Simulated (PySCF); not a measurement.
The numbers are results of B3LYP-D3(BJ)/def2-TZVP in PySCF 2.14.0, not measurements. Gas-phase values, no solvent. One relaxed conformer stands for a flexible species; it need not be the lowest. B3LYP has the VWN-RPA correlation part, as in Gaussian. Excitations are Tamm–Dancoff values on a coarser integration grid. The basis has no diffuse functions, so Rydberg states are missing or too high.

Reference species (SMILES): `[SiH3]NC#C` (neutral, multiplicity 1).

S1 oscillator strength: 0.000
T1 excitation (TDA): 4.91 eV
HOMO: -6.31 eV

Changed species: `C=NC=[SiH2]` (C–N–C–Si torsion 180°).

Q: Give the shifts of the S1 oscillator strength, T1 excitation (TDA) and HOMO.

A: the S1 oscillator strength is nearly the same; the T1 excitation (TDA) falls by 2.86 eV, to 2.05 eV; the HOMO rises by 0.30 eV, to -6.01 eV.
